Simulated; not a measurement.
`C[Si](C)(C)[Si](C)(C)[Si](C)(C)[Si](C)(C)[Si](C)(C)[Si](C)(C)C`. The state is a triplet with charge 0. Geometry PBE-D4/def2-SVP, that of the neutral singlet; atoms count from 1.

```xyz
62

C    -4.558    0.641   -3.326
Si   -2.716    0.160   -3.344
C    -2.564   -1.689   -2.930
C    -2.023    0.470   -5.087
Si   -1.587    1.504   -1.768
C    -1.616    3.304   -2.414
C    -2.532    1.443   -0.110
Si    0.669    0.859   -1.500
C     1.710    2.409   -1.088
C     1.326    0.155   -3.153
Si    1.045   -0.772    0.169
C    -0.046   -2.314   -0.109
C     2.873   -1.298   -0.042
Si    0.683   -0.031    2.387
C    -1.103   -0.435    2.931
C     0.986    1.842    2.601
Si    2.116   -1.219    3.840
C     1.924   -3.089    3.545
C     1.621   -0.832    5.638
C     3.933   -0.717    3.596
H    -5.009    0.465   -2.327
H    -5.133    0.046   -4.067
H    -4.694    1.714   -3.574
H    -3.125   -2.302   -3.666
H    -1.506   -2.022   -2.945
H    -2.971   -1.913   -1.922
H    -2.102    1.542   -5.364
H    -2.587   -0.116   -5.844
H    -0.955    0.180   -5.157
H    -2.658    3.655   -2.567
H    -1.082    3.390   -3.383
H    -1.126    3.993   -1.695
H    -3.564    1.833   -0.235
H    -2.028    2.052    0.669
H    -2.604    0.402    0.265
H     2.778    2.144   -0.942
H     1.652    3.146   -1.917
H     1.354    2.906   -0.164
H     2.408   -0.083   -3.077
H     0.792   -0.774   -3.439
H     1.199    0.889   -3.977
H    -1.124   -2.064   -0.037
H     0.133   -2.759   -1.110
H     0.176   -3.090    0.654
H     3.562   -0.447    0.138
H     3.055   -1.670   -1.072
H     3.143   -2.110    0.664
H    -1.317   -1.518    2.819
H    -1.249   -0.169    3.999
H    -1.852    0.125    2.336
H     2.007    2.125    2.275
H     0.872    2.137    3.665
H     0.261    2.434    2.005
H     0.871   -3.409    3.687
H     2.226   -3.372    2.516
H     2.552   -3.670    4.254
H     0.571   -1.127    5.839
H     1.715    0.253    5.853
H     2.271   -1.377    6.355
H     4.588   -1.254    4.315
H     4.070    0.372    3.763
H     4.288   -0.949    2.572
```

Single mean-field runs in def2-TZVP are fitted with def2-universal-jkfit. At PBE0-D4/def2-TZVP a singlet of charge 0 lies 4.64 eV below the triplet at the same geometry.

Estimate the Mulliken populations of the heavy atoms from the PBE0/def2-TZVP orbitals of the program.


```tsv
atom	charge (e)	spin (α − β)
C1	-0.49	0.00
Si2	0.24	0.02
C3	-0.46	0.00
C4	-0.48	0.00
Si5	0.17	0.03
C6	-0.49	0.00
C7	-0.48	0.00
Si8	0.00	0.49
C9	-0.44	-0.04
C10	-0.43	0.00
Si11	0.08	0.54
C12	-0.44	-0.03
C13	-0.46	-0.03
Si14	0.09	0.53
C15	-0.48	-0.02
C16	-0.40	-0.07
Si17	0.18	0.28
C18	-0.46	-0.01
C19	-0.46	0.02
C20	-0.47	0.00
```
Mulliken values depend strongly on the basis.

Where does the spin sit?

Summed by element: C -0.19, Si 1.90, H 0.29, of 2 unpaired in all. Largest on single atoms: Si11 0.54, Si14 0.53, Si8 0.49.

And the Mayer bond orders between heavy atoms (over 0.3)?

C1–Si2 0.99 (1.90 Å); Si2–C3 0.98 (1.90 Å); Si2–C4 0.98 (1.90 Å); Si2–Si5 0.95 (2.36 Å); Si5–C6 0.96 (1.91 Å); Si5–C7 0.97 (1.91 Å); Si5–Si8 0.92 (2.36 Å); Si8–C9 0.93 (1.91 Å); Si8–C10 0.84 (1.91 Å); Si8–Si11 0.95 (2.36 Å); Si11–C12 0.94 (1.91 Å); Si11–C13 0.90 (1.91 Å); Si11–Si14 0.97 (2.37 Å); Si14–C15 0.95 (1.91 Å); Si14–C16 0.89 (1.91 Å); Si14–Si17 0.89 (2.36 Å); Si17–C18 0.97 (1.90 Å); Si17–C19 0.94 (1.90 Å); Si17–C20 0.98 (1.90 Å).
